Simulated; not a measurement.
Values are calculated unless marked as measured or tabulated.
Ra III, configuration [Rn].

Code: a radial shooting solver on a logarithmic mesh with Libxc functionals. Model: non-relativistic Kohn-Sham, r2SCAN, spin-unpolarised, spherical densities, point nucleus; meta-GGA in the generalised Kohn-Sham scheme; relativity is left out, which matters for an element this heavy.

Energy parts (eV):
total: -628537.06
kinetic: 628404.82
electron-nucleus: -1491026.39
Hartree: 245122.48
exchange-correlation: -11037.98

Orbitals (lengths in bohr, moments of r in powers of bohr; r(90%) holds 90 % of the orbital's charge):
orbital  occ.  eigenvalue (eV)  r(90%)       <r^4>
1s          2        -91668.76  0.0305   3.928e-07
2s          2        -15769.91   0.110  0.00006197
2p          6        -15224.60  0.0981  0.00003855
3s          2        -3916.674   0.262    0.002023
3p          6        -3653.476   0.254    0.001766
3d         10        -3162.718   0.229    0.001143
4s          2        -965.3859   0.552     0.04053
4p          6        -845.3593   0.559     0.04233
4d         10        -622.8791   0.572     0.04578
4f         14        -318.2081   0.592     0.05252
5s          2        -210.1121    1.16      0.7968
5p          6        -165.6550    1.23       1.002
5d         10         -89.4915    1.44       1.866
6s          2         -40.4527    2.68       22.42
6p          6         -28.7073    3.03       36.68

The highest occupied level is 6p at -28.707 eV. Summed over all electrons, <r^2> = 61.55 bohr^2, which gives a Langevin (diamagnetic) susceptibility term of -48.7 x 10^-6 cm^3/mol. The density falls to 0.001 e/bohr^3 at r = 3.99 bohr. Virial ratio -V/T = 2.00021. The electron density at the nucleus is 4.91e+05 e/bohr^3.

Time and hardware: the calculation behind this needed 0.1 s of wall time on one thread (processor not recorded).
